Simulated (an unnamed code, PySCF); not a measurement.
The unnamed code was given this input:
Unnamed-code input:
```yaml
crystal:
  periodic: [false, false, false]
  atoms:
    - {symbol: C, position_ang: [-3.19521587, -0.60494628, 0.66466912]}
    - {symbol: C, position_ang: [-2.26550073, 0.58717665, 0.62155420]}
    - {symbol: O, position_ang: [-0.93304060, 0.22648913, 0.25259451]}
    - {symbol: Si, position_ang: [0.06421976, -0.90132137, -0.14547368]}
    - {symbol: O, position_ang: [1.55503957, -0.61838436, -0.46308769]}
    - {symbol: C, position_ang: [2.64157118, 0.29690066, -0.59229645]}
    - {symbol: C, position_ang: [2.24103165, 1.71853215, -0.26381284]}
    - {symbol: H, position_ang: [-4.18921484, -0.27219924, 0.94951806]}
    - {symbol: H, position_ang: [-3.25926711, -1.07943908, -0.31181953]}
    - {symbol: H, position_ang: [-2.85456317, -1.33328479, 1.39696161]}
    - {symbol: H, position_ang: [-2.59858480, 1.32259863, -0.11537992]}
    - {symbol: H, position_ang: [-2.19279279, 1.06831552, 1.60037203]}
    - {symbol: H, position_ang: [-0.17673049, -2.30491481, -0.28565975]}
    - {symbol: H, position_ang: [2.99203041, 0.21099676, -1.62427346]}
    - {symbol: H, position_ang: [3.42358176, -0.06176726, 0.08221631]}
    - {symbol: H, position_ang: [3.10439330, 2.36799559, -0.37555775]}
    - {symbol: H, position_ang: [1.45964718, 2.06115765, -0.93754495]}
    - {symbol: H, position_ang: [1.88511500, 1.78822288, 0.76105998]}
basis:
  gaussian:
    orbitals: STO-3G
total_charge: 1
magnetization: {spin_polarized: false}
correlation: {method: mp2, electrons: outside_noble_gas}
accuracy: high
```

### Question
Give the equivalent PySCF input.

### Answer
Several could match; the one computed here: 
```python
from pyscf import gto, scf, mp

mol = gto.Mole()
mol.atom = '''
    C    -3.19521587   -0.60494628    0.66466912
    C    -2.26550073    0.58717665    0.62155420
    O    -0.93304060    0.22648913    0.25259451
    Si    0.06421976   -0.90132137   -0.14547368
    O     1.55503957   -0.61838436   -0.46308769
    C     2.64157118    0.29690066   -0.59229645
    C     2.24103165    1.71853215   -0.26381284
    H    -4.18921484   -0.27219924    0.94951806
    H    -3.25926711   -1.07943908   -0.31181953
    H    -2.85456317   -1.33328479    1.39696161
    H    -2.59858480    1.32259863   -0.11537992
    H    -2.19279279    1.06831552    1.60037203
    H    -0.17673049   -2.30491481   -0.28565975
    H     2.99203041    0.21099676   -1.62427346
    H     3.42358176   -0.06176726    0.08221631
    H     3.10439330    2.36799559   -0.37555775
    H     1.45964718    2.06115765   -0.93754495
    H     1.88511500    1.78822288    0.76105998
'''
mol.basis = 'sto-3g'
mol.charge = 1
mol.verbose = 4
mol.build()

mf = scf.RHF(mol)
mf.kernel()

pt = mp.MP2(mf, frozen=11)
pt.kernel()
print('E(MP2) = %.10f' % pt.e_tot)
```

Both were run: the unnamed code gave -589.508732 Eh and PySCF -589.508732 Eh, 0.000 mEh apart.
